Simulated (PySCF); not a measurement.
[Bi(NCO)2]+ at several levels of theory

Computed with PySCF 2.14.0 (density fitting, no spin-orbit coupling) at the geometry relaxed with TPSS:

```xyz
7
[Bi(NCO)2]+ (singlet)
Bi    0.1960   -1.4448    0.0000
N     0.0052   -0.0385    1.5177
C    -0.0534    0.3935    2.6677
O    -0.1155    0.8516    3.7381
N     0.0052   -0.0385   -1.5177
C    -0.0534    0.3935   -2.6677
O    -0.1155    0.8516   -3.7381
```

```csv
level,basis,state,HOMO (eV),gap (eV),charge on Bi1 (e),dipole about the centre of mass (D),largest force component (eV/Å)
TPSS,"Bi def2-SVP with ECP60, N def2-SVP, C def2-SVP, O def2-SVP",singlet,-12.20,2.14,1.31,2.98,0.02
TPSS,"Bi def2-TZVP with ECP60, N def2-TZVP, C def2-TZVP, O def2-TZVP",singlet,-12.26,2.16,1.27,2.97,0.75
TPSS,"Bi x2c-SVPall, N x2c-SVPall, C x2c-SVPall, O x2c-SVPall",singlet,-12.21,2.13,1.38,2.98,0.76
```

Charges are Mulliken's, which hang on the basis. The relaxation used the grid (50, 194), these runs (75, 302) or, all-electron (x2c bases, spin-free X2C Hamiltonian), (99, 590).

(1) Order these levels, in the first row's basis, by the HOMO–LUMO gap they give here, smallest first.
A. wB97X
B. CAM-B3LYP
C. revPBE
D. r2SCAN

(2) And their other results?

No frequency check is given that shows the relaxed geometry to be a minimum.

## Answers

(1) C (2.06 eV), D (2.31 eV), B (5.78 eV), A (7.63 eV).

(2) 
```
    level    state  HOMO (eV)  gap (eV)  charge on Bi1 (e)  dipole about the centre of mass (D)  largest force component (eV/Å)
CAM-B3LYP  singlet     -14.58      5.78               1.39                                 3.76                            1.59
   r2SCAN  singlet     -12.51      2.31               1.38                                 3.26                            0.72
   revPBE  singlet     -12.07      2.06               1.28                                 2.90                            0.51
    wB97X  singlet     -15.53      7.63               1.46                                 4.06                            1.55
```

Run times: 7 timed runs behind this (inputs of 7 atoms) took 5.4 to 42 s of wall time each (median 7.9 s), on 2 threads of Arm Neoverse V1. The hosts were shared with other jobs.
